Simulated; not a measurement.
Geometry optimisation, DFT PBE, scalar-relativistic, plane waves, PAW.

Input file:

```yaml
crystal:
  lattice:
    - [7.67918, 0.0, 0.0]
    - [0.0, 7.67918, 0.0]
    - [0.0, 0.0, 20.79802]
  atoms:
    - { symbol: H, position: [0.40939201, 0.0, 0.0480815] }
    - { symbol: H, position: [0.09060797, 0.0, 0.0480815] }
    - { symbol: H, position: [0.90939198, 0.0, 0.0480815] }
    - { symbol: H, position: [0.59060795, 0.0, 0.0480815] }
    - { symbol: H, position: [0.40939201, 0.49999998, 0.0480815] }
    - { symbol: H, position: [0.09060797, 0.49999998, 0.0480815] }
    - { symbol: H, position: [0.90939198, 0.49999998, 0.0480815] }
    - { symbol: H, position: [0.59060795, 0.49999998, 0.0480815] }
    - { symbol: Si, position: [0.24999999, 0.0, 0.08969604] }
    - { symbol: Si, position: [0.74999997, 0.0, 0.08969604] }
    - { symbol: Si, position: [0.24999999, 0.49999998, 0.08969604] }
    - { symbol: Si, position: [0.74999997, 0.49999998, 0.08969604] }
    - { symbol: Si, position: [0.24999999, 0.24999999, 0.15496667] }
    - { symbol: Si, position: [0.74999997, 0.24999999, 0.15496667] }
    - { symbol: Si, position: [0.24999999, 0.74999997, 0.15496667] }
    - { symbol: Si, position: [0.74999997, 0.74999997, 0.15496667] }
    - { symbol: Si, position: [0.0, 0.24999999, 0.22023731] }
    - { symbol: Si, position: [0.49999998, 0.24999999, 0.22023731] }
    - { symbol: Si, position: [0.0, 0.74999997, 0.22023731] }
    - { symbol: Si, position: [0.49999998, 0.74999997, 0.22023731] }
    - { symbol: Si, position: [0.0, 0.0, 0.28550795] }
    - { symbol: Si, position: [0.49999998, 0.0, 0.28550795] }
    - { symbol: Si, position: [0.0, 0.49999998, 0.28550795] }
    - { symbol: Si, position: [0.49999998, 0.49999998, 0.28550795] }
    - { symbol: Si, position: [0.24999999, 0.09690689, 0.34597043] }
    - { symbol: Si, position: [0.74999997, 0.09690689, 0.34597043] }
    - { symbol: Si, position: [0.24999999, 0.40309309, 0.34597043] }
    - { symbol: Si, position: [0.74999997, 0.40309309, 0.34597043] }
    - { symbol: F, position: [0.74999997, 0.01920551, 0.42302199] }
    - { symbol: F, position: [0.24999999, 0.48079447, 0.42302199] }
    - { symbol: F, position: [0.74999997, 0.48079447, 0.42302199] }
    - { symbol: H, position: [0.50472501, 0.73134095, 0.40811672] }
basis:
  ecutwfc: 420.0
kpoints:
  mp_grid: { grid: [2, 2, 1] }
hamiltonian:
  xc: pbe
  pseudopotentials: { kind: paw, paw: { folder: soft_1 } }
scf:
  occupations: { method: fermi_dirac, width: 0.02 }
  lower_state_search: "off"
relax:
  f_tol: 0.03
  max_steps: 60
  adjacent_minimum: "off"
  constraints: [{ sites: [0, 1, 2, 3, 4, 5, 6, 7, 8, 9, 10, 11] }]
```

Launched with:

```bash
$ dft run input.yaml --threads 2 --pin off --max-ram 5120MiB --backend cpu --events-out ev --progress --plain --runs-dir out
```

Task: Where does it end, and by what steps?

Result: The run converged. The force dipped under the threshold on the way, but the program's further checks kept it going. Limits of this set-up: thin slab, slab without dipole correction, open-shell adsorbate without spin. After 20 steps the energy has fallen by 4.751 eV; H32 moved furthest, 2.98 Å. Joined: Si25–H32 (3.66 → 1.50 Å).

```csv
step,energy less start (eV),largest force component (eV/Å),accepted
0,0.0000,1.878,yes
1,-0.6649,1.484,yes
2,-0.9566,0.580,yes
3,-1.1165,0.444,yes
4,-1.2716,0.511,yes
5,-1.4622,0.696,yes
6,-1.7331,1.082,yes
7,-2.1367,1.548,yes
8,-2.6703,1.906,yes
9,-3.2635,1.750,yes
10,-3.6803,0.903,yes
11,-3.9594,0.761,yes
12,-4.1765,0.548,yes
13,-4.3499,0.588,yes
14,-4.4900,0.468,yes
15,-4.6013,0.369,yes
16,-4.6811,0.256,yes
17,-4.7315,0.131,yes
18,-4.7504,0.020,yes
19,-4.7504,0.020,yes
20,-4.7507,0.022,yes
```

```xyz
32
Lattice="7.6792 0.0000 0.0000 0.0000 7.6792 0.0000 0.0000 0.0000 20.7980" Properties=species:S:1:pos:R:3
H 3.144 0.000 1.000
H 0.696 0.000 1.000
H 6.983 0.000 1.000
H 4.535 0.000 1.000
H 3.144 3.840 1.000
H 0.696 3.840 1.000
H 6.983 3.840 1.000
H 4.535 3.840 1.000
Si 1.920 0.000 1.865
Si 5.759 0.000 1.865
Si 1.920 3.840 1.865
Si 5.759 3.840 1.865
Si 1.920 1.919 3.173
Si 5.759 1.920 3.168
Si 1.920 5.759 3.267
Si 5.759 5.761 3.274
Si -0.006 1.914 4.498
Si 3.845 1.913 4.499
Si 0.005 5.758 4.677
Si 3.834 5.758 4.678
Si 0.010 0.072 5.966
Si 3.830 0.072 5.966
Si 0.000 3.762 5.962
Si 3.838 3.762 5.962
Si 1.920 0.693 7.195
Si 5.760 0.696 7.160
Si 1.919 3.113 7.167
Si 5.759 3.128 7.164
F 5.767 0.145 8.692
F 1.920 3.686 8.690
F 5.759 3.679 8.694
H 1.921 7.858 8.604
```

The run took 2.9 min on 2 threads of Arm Neoverse V2 (shared host), peak memory 1.6 GiB.
